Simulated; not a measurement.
A first, cheap relaxation of C₂H₉BSSi (`CBC[SiH2]S`).

```yaml
crystal:
  periodic: [false, false, false]
  atoms:
    - {symbol: C, position_ang: [-1.275800, 0.023300, 1.619500]}
    - {symbol: B, position_ang: [-0.194700, -0.803900, 0.908800]}
    - {symbol: C, position_ang: [1.014200, -0.108800, 0.172000]}
    - {symbol: Si, position_ang: [0.573300, 0.822500, -1.351600]}
    - {symbol: S, position_ang: [-0.414900, -0.555700, -2.752100]}
    - {symbol: H, position_ang: [-1.857800, 0.689200, 0.845100]}
    - {symbol: H, position_ang: [-0.838500, 0.743900, 2.364400]}
    - {symbol: H, position_ang: [-2.011200, -0.586400, 2.104400]}
    - {symbol: H, position_ang: [-0.218900, -1.961500, 1.046800]}
    - {symbol: H, position_ang: [1.540600, 0.597700, 0.909400]}
    - {symbol: H, position_ang: [1.767600, -0.890200, -0.090100]}
    - {symbol: H, position_ang: [1.692400, 1.437400, -1.964900]}
    - {symbol: H, position_ang: [-0.507700, 1.892600, -0.999200]}
    - {symbol: H, position_ang: [0.718300, -1.329300, -2.783800]}
basis:
  gaussian: {orbitals: def2-SVP}
hamiltonian: {xc: pbe, dispersion: d4}
relax: {f_tol: 0.03, max_steps: 200}
```

```sh
$ dft run in.yaml --threads 4 --pin off --events-out ev --progress --plain --max-ram 10444MiB
```

Output, abridged:

```
Functional definition: PBE
mean field -21589.26723743 eV, -793.3909372447 hartree, gradient 3.6e-5 eV, S^2 0.000000; 0 other end points of the search recorded, 0 dependent functions left out
relax step   1: F+E_penalty+E_count = -21589.59638302 eV  Δ(F+E_penalty+E_count) = +0.000e0 eV  max|allowed force component| = 2.476e0 eV/Å  Δτ_max = 0.0000 Å  (27 SCF iters, accepted)
mean field -21589.55629785 eV, -793.4015600190 hartree, gradient 1.3e-5 eV, S^2 0.000000; 0 other end points of the search recorded, 0 dependent functions left out
relax step   2: F+E_penalty+E_count = -21589.88324406 eV  Δ(F+E_penalty+E_count) = -2.869e-1 eV  max|allowed force component| = 1.081e0 eV/Å  Δτ_max = 0.1285 Å  (27 SCF iters, accepted)
mean field -21589.61942074 eV, -793.4038797425 hartree, gradient 2.6e-5 eV, S^2 0.000000; 0 other end points of the search recorded, 0 dependent functions left out
relax step   3: F+E_penalty+E_count = -21589.94579773 eV  Δ(F+E_penalty+E_count) = -6.255e-2 eV  max|allowed force component| = 3.728e-1 eV/Å  Δτ_max = 0.0899 Å  (27 SCF iters, accepted)
mean field -21589.63899580 eV, -793.4045991128 hartree, gradient 1.9e-5 eV, S^2 0.000000; 0 other end points of the search recorded, 0 dependent functions left out
relax step   4: F+E_penalty+E_count = -21589.96601095 eV  Δ(F+E_penalty+E_count) = -2.021e-2 eV  max|allowed force component| = 2.629e-1 eV/Å  Δτ_max = 0.0395 Å  (28 SCF iters, accepted)
mean field -21589.66402454 eV, -793.4055189020 hartree, gradient 1.1e-5 eV, S^2 0.000000; 0 other end points of the search recorded, 0 dependent functions left out
relax step   5: F+E_penalty+E_count = -21589.99309110 eV  Δ(F+E_penalty+E_count) = -2.708e-2 eV  max|allowed force component| = 1.055e-1 eV/Å  Δτ_max = 0.1998 Å  (27 SCF iters, accepted)
mean field -21589.66267376 eV, -793.4054692617 hartree, gradient 1.3e-5 eV, S^2 0.000000; 0 other end points of the search recorded, 0 dependent functions left out
relax step   6: F+E_penalty+E_count = -21589.99368678 eV  Δ(F+E_penalty+E_count) = -5.957e-4 eV  max|allowed force component| = 3.583e-1 eV/Å  Δτ_max = 0.1983 Å  (28 SCF iters, accepted)
mean field -21589.66363858 eV, -793.4055047183 hartree, gradient 9.8e-6 eV, S^2 0.000000; 0 other end points of the search recorded, 0 dependent functions left out
relax step   7: F+E_penalty+E_count = -21589.99495522 eV  Δ(F+E_penalty+E_count) = -1.268e-3 eV  max|allowed force component| = 3.679e-1 eV/Å  Δτ_max = 0.2000 Å  (27 SCF iters, accepted)
mean field -21589.68906153 eV, -793.4064389943 hartree, gradient 1.9e-5 eV, S^2 0.000000; 0 other end points of the search recorded, 0 dependent functions left out
relax step   8: F+E_penalty+E_count = -21590.02027878 eV  Δ(F+E_penalty+E_count) = -2.532e-2 eV  max|allowed force component| = 1.882e-1 eV/Å  Δτ_max = 0.0557 Å  (28 SCF iters, accepted)
mean field -21589.69330283 eV, -793.4065948593 hartree, gradient 2.0e-5 eV, S^2 0.000000; 0 other end points of the search recorded, 0 dependent functions left out
relax step   9: F+E_penalty+E_count = -21590.02395421 eV  Δ(F+E_penalty+E_count) = -3.675e-3 eV  max|allowed force component| = 2.059e-1 eV/Å  Δτ_max = 0.1617 Å  (26 SCF iters, accepted)
mean field -21589.69609798 eV, -793.4066975792 hartree, gradient 1.8e-5 eV, S^2 0.000000; 0 other end points of the search recorded, 0 dependent functions left out
relax step  10: F+E_penalty+E_count = -21590.02842456 eV  Δ(F+E_penalty+E_count) = -4.470e-3 eV  max|allowed force component| = 1.350e-1 eV/Å  Δτ_max = 0.0385 Å  (28 SCF iters, accepted)
mean field -21589.69991978 eV, -793.4068380279 hartree, gradient 1.7e-5 eV, S^2 0.000000; 0 other end points of the search recorded, 0 dependent functions left out
relax step  11: F+E_penalty+E_count = -21590.03381994 eV  Δ(F+E_penalty+E_count) = -5.395e-3 eV  max|allowed force component| = 7.873e-2 eV/Å  Δτ_max = 0.0862 Å  (28 SCF iters, accepted)
mean field -21589.69999111 eV, -793.4068406491 hartree, gradient 1.8e-5 eV, S^2 0.000000; 0 other end points of the search recorded, 0 dependent functions left out
relax step  12: F+E_penalty+E_count = -21590.03441105 eV  Δ(F+E_penalty+E_count) = -5.911e-4 eV  max|allowed force component| = 7.837e-2 eV/Å  Δτ_max = 0.0187 Å  (29 SCF iters, accepted)
mean field -21589.69274558 eV, -793.4065743808 hartree, gradient 2.7e-5 eV, S^2 0.000000; 0 other end points of the search recorded, 0 dependent functions left out
relax step  13: F+E_penalty+E_count = -21590.03065874 eV  Δ(F+E_penalty+E_count) = +3.752e-3 eV  max|allowed force component| = 3.230e-1 eV/Å  Δτ_max = 0.1957 Å  (26 SCF iters, rejected (line search))
mean field -21589.70023894 eV, -793.4068497566 hartree, gradient 1.8e-5 eV, S^2 0.000000; 0 other end points of the search recorded, 0 dependent functions left out
relax step  14: F+E_penalty+E_count = -21590.03705019 eV  Δ(F+E_penalty+E_count) = -2.639e-3 eV  max|allowed force component| = 2.746e-2 eV/Å  Δτ_max = 0.0914 Å  (27 SCF iters, accepted)
mean field -21589.69917132 eV, -793.4068105222 hartree, gradient 1.8e-5 eV, S^2 0.000000; 0 other end points of the search recorded, 0 dependent functions left out
relax step  15: F+E_penalty+E_count = -21590.03741369 eV  Δ(F+E_penalty+E_count) = -3.635e-4 eV  max|allowed force component| = 6.761e-2 eV/Å  Δτ_max = 0.0740 Å  (28 SCF iters, accepted)
mean field -21589.70008507 eV, -793.4068441021 hartree, gradient 1.8e-5 eV, S^2 0.000000; 0 other end points of the search recorded, 0 dependent functions left out
relax step  16: F+E_penalty+E_count = -21590.03796796 eV  Δ(F+E_penalty+E_count) = -5.543e-4 eV  max|allowed force component| = 3.866e-2 eV/Å  Δτ_max = 0.0156 Å  (29 SCF iters, accepted)
mean field -21589.70094247 eV, -793.4068756109 hartree, gradient 1.8e-5 eV, S^2 0.000000; 0 other end points of the search recorded, 0 dependent functions left out
relax step  17: F+E_penalty+E_count = -21590.03821451 eV  Δ(F+E_penalty+E_count) = -2.465e-4 eV  max|allowed force component| = 5.040e-2 eV/Å  Δτ_max = 0.0257 Å  (29 SCF iters, accepted)
mean field -21589.70149059 eV, -793.4068957539 hartree, gradient 1.8e-5 eV, S^2 0.000000; 0 other end points of the search recorded, 0 dependent functions left out
relax step  18: F+E_penalty+E_count = -21590.03871991 eV  Δ(F+E_penalty+E_count) = -5.054e-4 eV  max|allowed force component| = 3.155e-2 eV/Å  Δτ_max = 0.0283 Å  (28 SCF iters, accepted)
mean field -21589.70178716 eV, -793.4069066528 hartree, gradient 1.7e-5 eV, S^2 0.000000; 0 other end points of the search recorded, 0 dependent functions left out
relax step  19: F+E_penalty+E_count = -21590.03902088 eV  Δ(F+E_penalty+E_count) = -3.010e-4 eV  max|allowed force component| = 7.484e-2 eV/Å  Δτ_max = 0.0536 Å  (28 SCF iters, accepted)
mean field -21589.70209867 eV, -793.4069181006 hartree, gradient 8.9e-6 eV, S^2 0.000000; 0 other end points of the search recorded, 0 dependent functions left out
relax step  20: F+E_penalty+E_count = -21590.03925784 eV  Δ(F+E_penalty+E_count) = -2.370e-4 eV  max|allowed force component| = 5.516e-2 eV/Å  Δτ_max = 0.0109 Å  (22 SCF iters, accepted)
mean field -21589.70225637 eV, -793.4069238959 hartree, gradient 1.7e-5 eV, S^2 0.000000; 0 other end points of the search recorded, 0 dependent functions left out
relax step  21: F+E_penalty+E_count = -21590.03964366 eV  Δ(F+E_penalty+E_count) = -3.858e-4 eV  max|allowed force component| = 2.636e-2 eV/Å  Δτ_max = 0.0351 Å  (28 SCF iters, accepted)
mean field -21589.70255364 eV, -793.4069348203 hartree, gradient 1.7e-5 eV, S^2 0.000000; 0 other end points of the search recorded, 0 dependent functions left out
relax step  22: F+E_penalty+E_count = -21590.03984089 eV  Δ(F+E_penalty+E_count) = -1.972e-4 eV  max|allowed force component| = 3.573e-2 eV/Å  Δτ_max = 0.0425 Å  (28 SCF iters, accepted)
mean field -21589.70256169 eV, -793.4069351163 hartree, gradient 1.7e-5 eV, S^2 0.000000; 0 other end points of the search recorded, 0 dependent functions left out
relax step  23: F+E_penalty+E_count = -21590.03988730 eV  Δ(F+E_penalty+E_count) = -4.642e-5 eV  max|allowed force component| = 3.889e-2 eV/Å  Δτ_max = 0.0221 Å  (28 SCF iters, accepted)
mean field -21589.70258904 eV, -793.4069361213 hartree, gradient 1.7e-5 eV, S^2 0.000000; 0 other end points of the search recorded, 0 dependent functions left out
relax step  24: F+E_penalty+E_count = -21590.03998040 eV  Δ(F+E_penalty+E_count) = -9.310e-5 eV  max|allowed force component| = 3.154e-2 eV/Å  Δτ_max = 0.0122 Å  (29 SCF iters, accepted)
mean field -21589.70248360 eV, -793.4069322463 hartree, gradient 2.1e-5 eV, S^2 0.000000; 0 other end points of the search recorded, 0 dependent functions left out
relax step  25: F+E_penalty+E_count = -21590.04004542 eV  Δ(F+E_penalty+E_count) = -6.502e-5 eV  max|allowed force component| = 7.429e-3 eV/Å  Δτ_max = 0.0084 Å  (22 SCF iters, accepted)
mean field -21589.70248360 eV, -793.4069322463 hartree, gradient 2.1e-5 eV, S^2 0.000000; 1 other end points of the search recorded, 0 dependent functions left out
Total energy: -21590.04008420 eV, -793.4193388395 hartree
Atom 0 at    -1.357039    -0.061264     1.476276 Å, force    -0.004761     0.003987     0.000794 eV/Å
Atom 1 at    -0.169567    -0.770319     0.736373 Å, force    -0.005723    -0.006079    -0.002576 eV/Å
Atom 2 at     1.159587    -0.038997     0.348609 Å, force     0.004352     0.003528    -0.004231 eV/Å
Atom 3 at     0.751495     0.862077    -1.271179 Å, force     0.000764     0.004054     0.007429 eV/Å
Atom 4 at    -0.673407    -0.263788    -2.469835 Å, force     0.005686    -0.001432     0.002867 eV/Å
Atom 5 at    -2.329144    -0.285662     0.988034 Å, force     0.002497    -0.000349     0.001759 eV/Å
Atom 6 at    -1.259068     1.034798     1.611804 Å, force     0.000721    -0.006527    -0.000981 eV/Å
Atom 7 at    -1.435186    -0.523589     2.488462 Å, force    -0.000942     0.001684    -0.000309 eV/Å
Atom 8 at    -0.283958    -1.956945     0.463899 Å, force     0.001165     0.003586     0.000611 eV/Å
Atom 9 at     1.451945     0.771499     1.052001 Å, force     0.000516     0.001030    -0.001840 eV/Å
Atom 10 at     2.023376    -0.708150     0.159567 Å, force     0.000183     0.000136     0.000696 eV/Å
Atom 11 at     2.007573     1.164074    -2.046775 Å, force    -0.002591    -0.003204    -0.002611 eV/Å
Atom 12 at     0.016233     2.143889    -1.004853 Å, force     0.000786     0.000656     0.000905 eV/Å
Atom 13 at     0.084062    -1.396822    -2.503683 Å, force    -0.002652    -0.001069    -0.002511 eV/Å
Dipole moment:     0.248350     0.008570     0.166921 e Å
```

Run time 42 s (4 threads of an Arm Neoverse V2 on a shared host); peak host memory 0.17 GiB.
